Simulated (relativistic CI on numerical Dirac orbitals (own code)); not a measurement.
## Rg2+: q coefficients and field-shift factors

Calculated at this level of theory: Dirac-Coulomb-Breit CI, KLI orbitals optimised for each configuration, valence Slater integrals scaled by 0.85, P86 correlation energy added to each configuration, derivatives by finite differences, QED left out (own radial code, finite nucleus).

Configurations in the expansion (outside the closed core [Rn] 5f14): 6d⁷7s², 6d⁸7s, 6d⁹, 6d⁷7s7p, 6d⁸7p, 6d⁶7s²7p, 6d⁸7d. Double excitations out of closed p, d and f shells are left out; levels of such configurations are missing from the list, as are those of other unlisted configurations, and high levels can miss mixing partners.

With x = (α/α₀)² − 1 an excitation energy changes as ω = ω₀ + qx; K = 2q/ω₀ is the relative enhancement. Terms are leading LS components, so labels can repeat. The field-shift factor is F = δν/δ⟨r²⟩ for the transition from the lowest level.

Lowest level 6d⁸7s ⁴F9/2.

```
       Level  ω₀ (cm⁻¹)  q (cm⁻¹)  F (GHz/fm²)
   6d⁹ ²D5/2     1995.7     10270        -58.9
6d⁷7s² ²P3/2     2778.7    -72370          502
6d⁷7s² ⁴F9/2     4071.9   -136500          945
 6d⁸7s ⁴F7/2     8622.3     14410        -66.2
 6d⁸7s ⁴P5/2    15129.3     -5012         57.2
 6d⁸7s ²D3/2    16816.3    -38050          323
 6d⁸7s ⁴P1/2    21480.5    -12080          130
 6d⁸7s ⁴F5/2    22255.9     18760        -21.4
6d⁷7s² ⁴F7/2    22435.9   -103000          866
 6d⁸7s ⁴F5/2    23578.0     16950        -36.2
 6d⁸7s ²F7/2    25252.6    -12780          185
6d⁷7s² ²P1/2    25799.9    -58900          540
 6d⁸7s ⁴P3/2    26961.2    -41120          408
```

Correlation outside the listed configurations is missing or only estimated: errors of thousands of cm⁻¹ between configurations and terms are usual at this charge. Rates and lifetimes follow the computed energies and can be off by large factors. The fine structure of a lone outer electron comes out too small, for d and f at times inverted, and misplaced configurations move strength between like terms.

(1) Which transition from the lowest level has the largest |K|?

## Answers

(1) 6d⁷7s² ⁴F9/2 at 4071.9 cm⁻¹, K = -67.1.
